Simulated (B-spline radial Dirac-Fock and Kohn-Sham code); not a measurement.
# What relativity does to the binding energies of Sg³⁶⁺

System: Sg³⁶⁺, 1s2 2s2 2p6 3s2 3p6 3d10 4s2 4p6 4d10 4f14 5s2 5p6 5d2 (predicted ground configuration).

Both columns are ΔSCF binding energies of the configuration average from a B-spline atomic structure program: non-relativistic Hartree-Fock with a point nucleus, and Dirac-Fock with a finite nucleus and the Coulomb interaction alone, averaged over the two j levels with weights 2j+1.

| shell | Hartree-Fock (eV) | Dirac-Fock (eV) | shift (eV) | shift (%) |
| --- | --- | --- | --- | --- |
| 1s | 136707.9 | 167174.5 | +30466.63 | +22.29 |
| 2s | 25540.3 | 34213.9 | +8673.61 | +33.96 |
| 2p | 24832.6 | 27876.0 | +3043.44 | +12.26 |
| 3s | 7664.3 | 9960.7 | +2296.42 | +29.96 |
| 3p | 7310.1 | 8206.7 | +896.63 | +12.27 |
| 3d | 6655.7 | 6633.5 | -22.23 | -0.33 |
| 4s | 2923.9 | 3605.1 | +681.23 | +23.30 |
| 4p | 2750.3 | 3014.2 | +263.94 | +9.60 |
| 4d | 2426.9 | 2424.0 | -2.93 | -0.12 |
| 4f | 1978.5 | 1914.7 | -63.73 | -3.22 |
| 5s | 1431.1 | 1658.5 | +227.35 | +15.89 |
| 5p | 1345.0 | 1433.0 | +88.03 | +6.55 |
| 5d | 1204.5 | 1205.5 | +1.08 | +0.09 |

Relativity binds 1s, 2s, 2p, 3s, 3p, 4s, 4p, 5s, 5p, 5d more strongly, among those listed most of all 2s in relative terms, and 3d, 4d, 4f more weakly, because the contracted s and p shells screen the nucleus better.

Values without a named source are computed, but for edge energies of neutral atoms, which are taken from tables.
